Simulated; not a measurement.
`[TeH]C1[O][AlH][SiH2]1` → Al• + C• + 5 H• + O• + Si• + Te•  (atomization)

Computed with an electronic-structure code on PBE0-D4/def2-TZVP structures; ΔE is electronic, products minus reactants. CBS: MP2 limit from def2 TZ/QZ plus the TZ coupled-cluster correction, frozen cores. This one scheme is used for every species, atoms too. DFT in def2-TZVPP. No spin–orbit coupling; open shells (•) take unrestricted orbitals. Spin–orbit coupling would lower the free atoms: a little for Al, C, O, Si; strongly for Te. Elements past krypton have def2 core potentials. For Te outer-core shells are correlated without core-valence functions, so the limit isn't a true one: a few kJ/mol of doubt a bond, and 10 to 20 or more in all where bonds break to atoms.

```json
{"level": "PBE-D4", "ΔE (eV)": "32.71"}
{"level": "SCS-MP2/def2-TZVPP", "ΔE (eV)": "31.54"}
```

(1) What does CCSD(T)/CBS give? (Estimate.)

Largest T1 diagnostic among the species: 0.018.

Results:

(1) The calculation gave: +32.37 eV. The listed levels differ from it by 0.34, -0.83 eV.

From PBE to PBE0 (25 % exact exchange), in def2-TZVPP and without D4, ΔE moves by −0.66 eV: exact exchange takes away binding that semilocal exchange gives to molecules. The D4 term adds +0.53 eV with B3LYP and +0.28 eV with PBE0; it sums over pairs of atoms, weighted by their polarisabilities, and B3LYP, whose exchange is more repulsive, gets the larger term. In def2-TZVPP, CCSD(T) changes the Hartree–Fock value by +9.28 eV (the triples alone add +0.67 eV) and MP2 changes it by +9.78 eV; breaking electron pairs costs correlation energy, which Hartree–Fock lacks.

B3LYP here is the variant with VWN-RPA as its local correlation; programs differ in this.

For atomizations the MP2-based limit and the directly extrapolated one differ by several kJ/mol either way, and by 10 to 25 for some Ge, Se and Sn compounds, so smaller differences from it don't rank the levels.

Wall times of runs on species here (10 atoms): PBE-D4/def2-TZVPP single point, 3.6 s; PBE0-D4/def2-TZVPP single point, 4.9 s; PBE0-D4/def2-TZVP relaxation, 71 s; CCSD(T)/def2-TZVPP single point, 5 min. They ran on 4 threads of Arm Neoverse V1. The hosts were shared, so the times are rough. The program was a development build.
